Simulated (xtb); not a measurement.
xtb input:

```bash
xtb mol.xyz --gfn 1 --sp --chrg 0 --uhf 1
```
mol.xyz:
```
12

C     -0.94901568    -1.01257508    -0.70983657
C      0.24450480    -0.15921795    -0.50834521
C      1.47745255    -0.93710708    -0.00339696
C     -0.01269762     1.02923577     0.39617433
O     -1.07127765     1.32092208     0.88490891
H     -1.91551138    -0.69633897    -0.34811773
H     -0.86170769    -1.94172886    -1.25473583
H      0.54655876     0.30012272    -1.46861752
H      1.74151269    -1.72302001    -0.71078265
H      2.34084479    -0.27775317     0.10752371
H      1.26900241    -1.40259850     0.96069998
H      0.88805747     1.65192600     0.58718537
```

Task: Predict the final energy.

Result: -16.82443 Eh (GFN1-xTB).
